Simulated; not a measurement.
Dispersion coefficients C6 (hartree bohr^6) between ground-configuration atoms and ions, from the Casimir-Polder integral (3/pi) of alpha_A(iw) alpha_B(iw). Method: scalar-relativistic Kohn-Sham, PBE, spin-unpolarised, spherical densities, finite nucleus; Fermi nuclear charge, rms radius of each element as measured or else 0.836 A^(1/3) + 0.57 fm; computed with a radial shooting solver on a logarithmic mesh with Libxc functionals. Response by self-consistent Sternheimer equations with the Hartree and adiabatic LDA kernel, the relativistic mass of each level held fixed and spin-orbit coupling left out. For heavy and open-shell atoms this level of theory can miss by tens of per cent.

\begin{tabular}{lrrrrrr}
C6 & Au & Sm & Pt & W+ & Ge+ & Bh \\ \hline
Au & 330.4 &  &  &  &  &  \\
Sm & 867.0 & 2912 &  &  &  &  \\
Pt & 355.8 & 947.9 & 383.6 &  &  &  \\
W+ & 318.8 & 854.6 & 343.9 & 308.5 &  &  \\
Ge+ & 189.9 & 490.5 & 204.5 & 183.3 & 109.8 &  \\
Bh & 482.5 & 1300 & 520.7 & 467.1 & 277.7 & 707.7 \\
\end{tabular}

Static polarisabilities (bohr^3): Au ([Xe] 4f14 5d10 6s1) 35.69, Sm ([Xe] 4f6 6s2) 180.7, Pt ([Xe] 4f14 5d9 6s1) 39.81, W+ ([Xe] 4f14 5d4 6s1) 35.89, Ge+ ([Ar] 3d10 4s2 4p1) 19.04, Bh ([Rn] 5f14 6d5 7s2) 55.42. The combination rule 2 Ca Cb / ((alpha_b/alpha_a) Ca + (alpha_a/alpha_b) Cb) gives 355.8 for Pt-Au, against 355.8 from the integral.

Time and hardware: 6 timed runs behind this needed 0.4 to 1.1 s of wall time each (median 0.8 s), on one thread (processor not recorded).
